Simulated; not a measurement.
`CO[SiH](N)F` + `FC(Br)Br` → `CO[SiH](N)Br` + `FC(F)Br`  (formal exchange of groups at the Si–F bond)

Gas-phase electronic energies from the program, PBE0-D4/def2-TZVP geometries. CCSD(T)/CBS is the MP2 limit (def2-TZVPP, def2-QZVPP) plus CCSD(T) − MP2 in def2-TZVPP, frozen cores. Functionals use def2-TZVPP. B3LYP here is the variant with VWN-RPA as its local correlation; programs differ in this. For Br outer-core shells are correlated without core-valence functions, which leaves a few kJ/mol of doubt a bond. Scalar relativity is left out up to krypton. Each species was taken in one conformer, which may not be the lowest.

`CO[SiH](N)F`:

Z-matrix (Å, degrees):
```
C
O 1 1.411
H 1 1.091 2 108.1
H 1 1.094 2 111.6 3 -119.6
H 1 1.095 2 111.1 3 118.9
Si 2 1.626 1 125.0 3 170.1
F 6 1.604 2 106.8 1 -41.8
N 6 1.685 2 106.6 1 -164.8
H 6 1.478 2 114.6 1 73.5
H 8 1.005 6 122.1 2 -160.8
H 8 1.006 6 122.4 2 38.9
```

`FC(Br)Br`:

Z-matrix (Å, degrees):
```
C
F 1 1.338
Br 1 1.927 2 109.7
Br 1 1.927 2 109.7 3 -123.5
H 1 1.086 2 110.2 3 118.3
```

`CO[SiH](N)Br`:

Z-matrix (Å, degrees):
```
C
O 1 1.411
H 1 1.091 2 108.0
H 1 1.094 2 111.0 3 -119.4
H 1 1.096 2 111.5 3 119.3
Si 2 1.631 1 124.5 3 -174.3
Br 6 2.229 2 107.6 1 -58.4
N 6 1.689 2 112.9 1 -177.4
H 6 1.479 2 110.0 1 59.5
H 8 1.007 6 120.8 2 -80.1
H 8 1.006 6 121.7 2 72.6
```

`FC(F)Br`:

```xyz
5

F     0.950    0.959   -0.202
C     0.063    0.022    0.131
F    -0.951    0.607    0.768
Br   -0.590   -0.859   -1.466
H     0.528   -0.730    0.769
```

CCSD(T)/CBS gives +42.0 kJ/mol.

Question: Another level gave +31.8 kJ/mol. Which?
A. MP2/def2-TZVPP
B. PBE0-D4/def2-TZVPP
C. r2SCAN-D4/def2-TZVPP
D. B3LYP-D4/def2-TZVPP

Answer: C. r2SCAN-D4 31.8, MP2/def2-TZVPP 44.3, B3LYP-D4 37.7, PBE0-D4 26.9 kJ/mol.

Largest T1 diagnostic among the species: 0.011.

In def2-TZVPP, CCSD(T) changes the Hartree–Fock value by +10.7 kJ/mol (the triples alone add +0.2 kJ/mol) and MP2 changes it by +14.7 kJ/mol.

CCSD(T)/CBS has its own doubt, a few kJ/mol and more with outer-core shells, so smaller differences from it don't rank the levels.

Wall times of runs on species here (5 to 11 atoms): PBE0-D4/def2-TZVPP single point (4 runs), 1.3 to 7.5 s each on 2 to 4 threads; r2SCAN-D4/def2-TZVPP single point (4 runs), 2.6 to 9 s each on 2 to 4 threads; PBE0-D4/def2-TZVP relaxation (4 runs), 12 to 30 s each on 2 to 4 threads, plus one NVIDIA H100 GPU for one of the runs; PBE0-D4/def2-TZVP vibrational analysis (3 runs), 22 to 87 s each on 4 threads. They ran on AMD EPYC 7R13 or Arm Neoverse V1 (where recorded). Some hosts and some GPUs were shared with other jobs. The program was a development build.
